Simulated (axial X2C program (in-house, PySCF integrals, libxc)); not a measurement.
## NhF: cheaper levels and CCSD(T), two-component

All values were computed with an axial X2C code built on PySCF integrals. Two-component (2c) means X2C with spin–orbit coupling and atomic mean-field two-electron Coulomb and Gaunt terms. Basis: Nh dyall-cv3z [14s16p11d8f1g], F dyall-av3z [7s6p3d2f] (cores contracted in-house); Gaussian nuclei, density fitting, unrestricted open shells. Masses: Nh 286 u (mass number), F 18.998 u.

State: Ω = 0 (closed shell); fragments Nh + F.

```json
{"level": "PBE0", "Re (Å)": "2.191", "ωe (cm⁻¹)": "430.8", "De (eV)": "2.90"}
{"level": "HF", "Re (Å)": "2.180", "ωe (cm⁻¹)": "429.1", "De (eV)": "0.632"}
{"level": "MP2", "Re (Å)": "2.197", "ωe (cm⁻¹)": "443.4", "De (eV)": "3.36"}
{"level": "CCSD", "Re (Å)": "2.194", "ωe (cm⁻¹)": "434.9", "De (eV)": "2.79"}
{"level": "BP86", "Re (Å)": "2.228", "ωe (cm⁻¹)": "407.0", "De (eV)": "3.48"}
```

Correlated methods: 20 electrons correlated (number of frozen shells: Nh 6 s, 5 p, 3 d, 2 f; F 1 s), 248 virtual spin orbitals or spinors in MP2, 110 natural virtuals in coupled cluster.

CCSD(T), same Hamiltonian and basis:

Re = 2.198 Å, ωe = 435.4 cm⁻¹; T1 = 0.015 (Lee–Taylor normalisation).

(1) Give the differences from CCSD(T) in the columns below.

The state is one determinant whose occupation by symmetry is held fixed; it was picked as the lowest of a PBE0 search that is not exhaustive. The closed shell is kept restricted, so the energy runs too high when the bond is stretched far. De is counted from the lowest determinant-based energies of the atoms at the same level, without counterpoise correction. De is not given where an atomic determinant may have missed its ground term or J level, or where the truncated virtual space spoils (T). CCSD and (T) use frozen natural virtuals with an MP2 correction for the truncation; (T) itself is uncorrected, so its De runs slightly low. In 2c an atomic determinant is not the ground J level, so De misses part of the atomic spin–orbit lowering. This holds for PBE0, BP86. The functionals have no current-density term, which raises determinants with orbital currents, atoms included.

## Answers

(1) 

| level | ΔRe (Å) | Δωe (cm⁻¹) |
| --- | --- | --- |
| PBE0 | -0.007 | -5 |
| HF | -0.018 | -6 |
| MP2 | -0.001 | 8 |
| CCSD | -0.004 | 0 |
| BP86 | 0.030 | -28 |

Time and hardware: 5 timed runs behind this (inputs of 2 atoms) took 4.5 s to 4.5 min of wall time each (median 8.2 s), on one thread of Intel Xeon at 2.3 GHz. The hosts were shared with other jobs.
